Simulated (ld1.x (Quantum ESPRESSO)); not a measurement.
## Pseudopotential generation for molybdenum: RRKJ, PBE, fully relativistic.

ld1.x (Quantum ESPRESSO) 7.5 input, shortened:

```
&input
   title='Mo', zed=42., rel=2, dft='PBE', iswitch=3,
   config='[Kr] 4d5 5s1 5p0', rel_dist='average'
 /
 &inputp
   pseudotype=2, tm=.false., lloc=2,
   nlcc=.true., new_core_ps=.true.
 /
3
5S  1  0   1.00   0.00  2.70  2.70  0.0
5P  2  1   0.00   0.00  3.90  3.90  0.0
4D  3  2   5.00   0.00  1.85  1.85  0.0
 &test
   configts(1)='4d5 5s1 5p0'
 /
```

Open shells are filled in proportion to 2j + 1 (rel_dist='average').

All-electron outer shells of the reference configuration (PBE, scalar-relativistic, ld1.x):

```json
{"shell": "4s", "level (eV)": "-64.35", "outermost node (bohr)": "0.51", "outermost maximum (bohr)": "0.99"}
{"shell": "4p", "level (eV)": "-38.49", "outermost node (bohr)": "0.52", "outermost maximum (bohr)": "1.08"}
{"shell": "5s", "level (eV)": "-4.09", "outermost node (bohr)": "1.34", "outermost maximum (bohr)": "2.93"}
{"shell": "4d", "level (eV)": "-3.75", "outermost node (bohr)": "0.53", "outermost maximum (bohr)": "1.38"}
{"shell": "5p", "level (eV)": "-1.04", "outermost node (bohr)": "1.54", "outermost maximum (bohr)": "4.11"}
```

Task: Is a potential produced?

Result: No. ld1.x (Quantum ESPRESSO) 7.5 stopped with "compute_chi: n is too large": the Bessel-function wave could not be built (negative determinant in compute_phi), and the routine for χ then failed on it.

Run time: the run behind this lasted 1.5 s of wall time on one thread (processor not recorded).
